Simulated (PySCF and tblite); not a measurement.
5 regioisomers of C₈H₃ClN₂:

| isomer | SMILES |
| --- | --- |
| A | [N:1]#[C:2][c:3]1[cH:4][cH:5][c:6]([Cl:7])[c:8]([C:9]#[N:10])[cH:11]1 |
| B | [N:1]#[C:2][c:3]1[cH:4][cH:5][cH:6][c:7]([Cl:8])[c:9]1[C:10]#[N:11] |
| C | [N:1]#[C:2][c:3]1[cH:4][cH:5][c:6]([C:7]#[N:8])[c:9]([Cl:10])[cH:11]1 |
| D | [N:1]#[C:2][c:3]1[cH:4][cH:5][cH:6][c:7]([C:8]#[N:9])[c:10]1[Cl:11] |
| E | [N:1]#[C:2][c:3]1[cH:4][c:5]([Cl:6])[cH:7][c:8]([C:9]#[N:10])[cH:11]1 |

Each isomer is a Boltzmann average at 298.15 K over at most 3 conformers: GFN2-xTB geometries, energies PBE0/pcSseg-1 (D3(BJ) added where defined), GIAO shieldings PBE0/pcSseg-1, GFN2-xTB thermal terms. Programs: PySCF with density fitting and tblite.

Problem. What shifts does each isomer give (ppm)?

Solution. 
A: ¹H (against TMS): 8.22 (H11, 1H), 7.99 (H4, 1H), 7.82 (H5, 1H). ¹³C (against TMS): 155.5 (C6), 146.5 (C11), 143.0 (C4), 136.7 (C5), 122.2 (C2), 120.0 (C8), 119.9 (C9), 116.7 (C3). ¹⁵N (against NH3): 333.0 (N10), 323.5 (N1).

B: ¹H (against TMS): 7.88 (H6, 1H), 7.87 (H4, 1H), 7.78 (H5, 1H). ¹³C (against TMS): 152.8 (C7), 139.1 (C6), 138.3 (C4), 137.8 (C5), 124.3 (C3), 122.9 (C9), 120.8 (C2), 118.5 (C10). ¹⁵N (against NH3): 343.3 (N11), 333.3 (N1).

C: ¹H (against TMS): 8.01 (H5, 1H), 8.01 (H11, 1H), 7.83 (H4, 1H). ¹³C (against TMS): 152.2 (C9), 141.6 (C5), 140.8 (C11), 137.5 (C4), 122.5 (C2), 122.1 (C6), 121.9 (C3), 120.5 (C7). ¹⁵N (against NH3): 336.1 (N8), 326.9 (N1).

D: ¹H (against TMS): 8.06 (H4/H6, 2H), 7.63 (H5, 1H). ¹³C (against TMS): 155.8 (C10), 144.1 (C4/C6), 132.5 (C5), 120.2 (C2/C8), 120.2 (C3/C7). ¹⁵N (against NH3): 332.1 (N1/N9).

E: ¹H (against TMS): 8.04 (H11, 1H), 8.03 (H4/H7, 2H). ¹³C (against TMS): 148.7 (C5), 143.3 (C4/C7), 142.6 (C11), 122.0 (C2/C9), 120.4 (C3/C8). ¹⁵N (against NH3): 324.2 (N1/N10).

Unscaled ¹⁵N shifts at such levels can be off by tens of ppm; differences between conformers or isomers are more reliable. Shifts are unscaled: against experiment ¹³C can be off by 15 ppm or more and ¹H by 0.8 ppm.


¹⁵N shifts are against a computed isolated NH3 molecule, about 20 ppm from the liquid.

The run behind this (14 atoms in its input) took 4.7 min (wall time) on one thread of Arm Neoverse V2, with a peak memory of 1.1 GiB. The host was shared, so the time is rough.
